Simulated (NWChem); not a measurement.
```
             SMILES   formula       geometry optimised at
-  ----------------  --------  --------------------------
A     C1=CO[SiH2]O1  C2H4O2Si               PBE0/def2-SVP
B     O=C1OC[SiH2]1  C2H4O2Si               PBE0/def2-SVP
C       CC(F)(F)C=O   C3H4F2O  B3LYP/6-31G* (spherical d)
D  C1O[Si@@H](C=1)O  C2H4O2Si               PBE0/def2-SVP
```

**Question.** Rank by dipole moment, lowest first, as NWChem gives it at BLYP/def2-TZVP. Flexible species stand in one conformer each, which need not be the lowest.

**Answer.** A (0.07 D), C (0.83 D), D (1.69 D), B (3.99 D)
